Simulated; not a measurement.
A set of 12 reactions (substitution), with CCSD(T)/CBS values in kJ/mol:

| reaction | ΔE |
| --- | --- |
| `[CH3][Ga]([NH2])[NH2]` + `[SH][Mg][Cl]` → `C[S][Mg][Cl]` + `[NH2][GaH][NH2]` | 68.5 |
| `CCCCCC` + `BO` → `BOCCC` + `CCC` | 33.0 |
| `CN[SiH2][SiH3]` + `C[SeH]` → `C[Se]C` + `N[SiH2][SiH3]` | -42.9 |
| `[CH3][GaH][F]` + `O[SiH2]F` → `CO[SiH2]F` + `[F][GaH2]` | 101.3 |
| `CCCCCC(C)(C)C` + `O[SiH2]S` → `CS[SiH2]O` + `CCCCC(C)(C)C` | 9.8 |
| `O=CCC(F)(F)F` + `FC(F)(F)S` → `FC(F)(F)SC(F)(F)F` + `CC=O` | 46.9 |
| `BO[SiH2]SC` + `NB(Cl)Cl` → `CNB(Cl)Cl` + `BO[SiH2]S` | 17.8 |
| `BNC(C)O` + `[CH3][GeH2][SH]` → `C[S][GeH2][CH3]` + `BNCO` | 32.6 |
| `[CH3][Al]([SiH3])[CH2]O` + `OCO` → `OCOCO` + `[CH3][AlH][SiH3]` | 27.2 |
| `CCB(F)F` + `[CH3][Sn]([OH])([Cl])[Cl]` → `CC[O][Sn]([CH3])([Cl])[Cl]` + `FBF` | 84.2 |
| `C=CCCS` + `BO` → `BOCCS` + `C=C` | 47.2 |
| `C#C[Si](C)(Cl)Cl` + `COC(=O)O` → `C#COC(=O)OC` + `C[SiH](Cl)Cl` | 167.2 |

Isolated molecules relaxed with PBE0-D4/def2-TZVP; ΔE leaves out vibrations. CCSD(T)/CBS adds triple-zeta CCSD(T) − MP2 to the extrapolated MP2 energy (def2 sets, frozen cores). This one scheme is used for every species. Functionals use def2-TZVPP. B3LYP here is the variant with VWN-RPA as its local correlation; programs differ in this. Elements past krypton have def2 core potentials. For Ga, Ge, Mg, Se, Sn outer-core shells are correlated without core-valence functions, which leaves a few kJ/mol of doubt a bond. Scalar relativity is left out up to krypton. Each species was taken in one conformer, which may not be the lowest.

Q: Give the mean, mean absolute and largest difference (level minus CCSD(T)/CBS, kJ/mol) for: PBE-D4, r2SCAN-D4, ωB97M-V, B2PLYP, PBE, r2SCAN, B3LYP, HF/def2-TZVPP, MP2/def2-TZVPP, CCSD/def2-TZVPP, CCSD(T)/def2-TZVPP, MP2/def2-QZVPP, HF/CBS(def2), MP2/CBS(def2). (Best estimate.)

A: the program gave:
| level | mean | mean absolute | largest |
| --- | --- | --- | --- |
| PBE-D4 | -5.1 | 6.4 | -19.1 |
| r2SCAN-D4 | -3.2 | 4.7 | -11.0 |
| ωB97M-V | -2.1 | 3.4 | -8.2 |
| B2PLYP | -4.0 | 4.7 | -11.2 |
| PBE | -5.9 | 7.8 | -22.2 |
| r2SCAN | -3.5 | 5.3 | -10.7 |
| B3LYP | -6.7 | 8.4 | -19.8 |
| HF/def2-TZVPP | -6.9 | 10.9 | -22.8 |
| MP2/def2-TZVPP | 1.8 | 2.8 | 7.1 |
| CCSD/def2-TZVPP | -0.7 | 3.6 | 6.8 |
| CCSD(T)/def2-TZVPP | -0.9 | 2.6 | -6.4 |
| MP2/def2-QZVPP | 2.2 | 3.2 | 7.9 |
| HF/CBS(def2) | -7.2 | 11.0 | -24.4 |
| MP2/CBS(def2) | 2.7 | 4.3 | 8.7 |

The largest T1 diagnostic in the set is 0.014, for `[F][GaH2]` (customary mark 0.02).

CCSD(T)/CBS is a level of theory with its own doubt, and the functionals carry their triple-zeta basis error, so these figures describe this set and don't rank the functionals.

Wall times of runs on species here (4 to 29 atoms): PBE-D4/def2-TZVPP single point (47 runs), 0.65 to 15 s each on 2 to 6 threads, plus one NVIDIA H100 GPU for 5 of the runs; B97M-V/def2-TZVPP single point (38 runs), 1.6 to 18 s each on 2 to 6 threads, plus one NVIDIA H100 GPU for 3 of the runs; MP2/def2-QZVPP single point (38 runs), 2.6 to 47 s each on 2 to 6 threads, plus one NVIDIA H100 GPU for 5 of the runs; PBE0-D4/def2-TZVP vibrational analysis (36 runs), 12 s to 3.4 min each on 2 to 4 threads, plus one NVIDIA H100 GPU for 2 of the runs. They ran on various AMD EPYC, Arm Neoverse and Intel Xeon processors (where recorded). Some hosts and some GPUs were shared, so the times are rough. The program was a development build.
